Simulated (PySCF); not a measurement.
NICS in rings of unrelated molecules.

NICS = −σ at a ghost point: NICS(0) at the centroid of the ring atoms, NICS(1) 1 Å to either side along the normal of their mean plane, zz for the tensor component along that normal. Level: GIAO PBE0/pcSseg-1 (PySCF, non-relativistic, gas phase) on the GFN2-xTB geometries, one conformer each. Atom numbers follow the mapped SMILES.

Question: Order these rings by mean NICS(1)zz, lowest (most negative) first (ppm).
A. ring C3–C4–C5–C6–C10–C11 in `[CH3:1][S:2][c:3]1[cH:4][cH:5][c:6]([C:7](=[O:8])[Cl:9])[cH:10][c:11]1[F:12]`
B. ring C3–P4–C5–C6–C7 in `[CH2:1]=[CH:2][c:3]1[p-:4][cH:5][cH:6][c:7]1[SiH3:8]` (charge -1)
C. ring C4–C5–S6–C7–S8–C9 in `[CH3:1][CH:2]([CH3:3])[CH:4]1[CH2:5][S:6][CH2:7][S:8][CH2:9]1`
D. ring C3–C4–C5–C7–P9 in `[CH2:1]=[CH:2][c:3]1[cH:4][c:5]([SiH3:6])[c:7]([SiH3:8])[p-:9]1` (charge -1)
E. ring C7–C8–C9–C10 in `[O:1]=[C:2]([CH2:3][CH2:4][Cl:5])[NH:6][CH:7]1[CH2:8][CH2:9][CH2:10]1`
F. ring Si3–C4–O5–Si6 in `[CH3:1][O:2][Si@@H:3]1[CH2:4][O:5][Si@H:6]1[S:7][SiH3:8]`
G. ring N2–C4–C5–C6–C7 in `[CH3:1][N+:2]1([CH3:3])[CH2:4][CH2:5][CH2:6][CH2:7]1` (charge +1)

Answer: D (-26.3), B (-25.3), A (-22.7), G (-3.9), F (2.1), E (3.2), C (5.3).

```json
{"SMILES": "C=Cc1cc([SiH3])c([SiH3])[p-]1", "ring": "5-membered ring with P; formal bonds all aromatic", "NICS(0)": "-9.3", "NICS(1)": "-10.6", "NICS(1)zz": "-26.3", "HOMA": "0.77", "rms pucker (Å)": "0.00", "ring atoms with four or more neighbours": "0"}
{"SMILES": "C=Cc1[p-]ccc1[SiH3]", "ring": "5-membered ring with P; formal bonds all aromatic", "NICS(0)": "-9.8", "NICS(1)": "-10.1", "NICS(1)zz": "-25.3", "HOMA": "0.80", "rms pucker (Å)": "0.00", "ring atoms with four or more neighbours": "0"}
{"SMILES": "CSc1ccc(C(=O)Cl)cc1F", "ring": "6-membered carbocycle; formal bonds all aromatic", "NICS(0)": "-9.3", "NICS(1)": "-10.4", "NICS(1)zz": "-22.7", "HOMA": "0.97", "rms pucker (Å)": "0.00", "ring atoms with four or more neighbours": "0"}
{"SMILES": "C[N+]1(C)CCCC1", "ring": "5-membered ring with N; formal bonds all single", "NICS(0)": "-6.9", "NICS(1)": "-3.9", "NICS(1)zz": "-3.9", "HOMA": "–", "rms pucker (Å)": "0.19", "ring atoms with four or more neighbours": "5"}
{"SMILES": "CO[Si@@H]1CO[Si@H]1S[SiH3]", "ring": "4-membered ring with O and 2 Si; formal bonds all single", "NICS(0)": "-0.9", "NICS(1)": "-0.7", "NICS(1)zz": "2.1", "HOMA": "–", "rms pucker (Å)": "0.08", "ring atoms with four or more neighbours": "3"}
{"SMILES": "O=C(CCCl)NC1CCC1", "ring": "4-membered carbocycle; formal bonds all single", "NICS(0)": "0.0", "NICS(1)": "-0.5", "NICS(1)zz": "3.2", "HOMA": "–", "rms pucker (Å)": "0.07", "ring atoms with four or more neighbours": "4"}
{"SMILES": "CC(C)C1CSCSC1", "ring": "6-membered ring with 2 S; formal bonds all single", "NICS(0)": "-2.6", "NICS(1)": "-1.8", "NICS(1)zz": "5.3", "HOMA": "–", "rms pucker (Å)": "0.31", "ring atoms with four or more neighbours": "4"}
```

NICS(0) gives another order. The isotropic NICS(1) gives another order. HOMA uses Krygowski's 1993 parameters; it is left out where a ring has a four-coordinate atom, a triple bond, no multiple bond or a kind of bond without parameters. NICS(1) and NICS(1)zz are means over the two faces.

Timing: 7 timed runs behind this (PBE0/pcSseg-1 NMR shielding; inputs of 16 to 23 atoms) took 32 s to 2.4 min of wall time each (median 56 s), on one thread of various AMD EPYC and Arm Neoverse processors (where recorded). Some machines were shared with other jobs, which can slow a run.
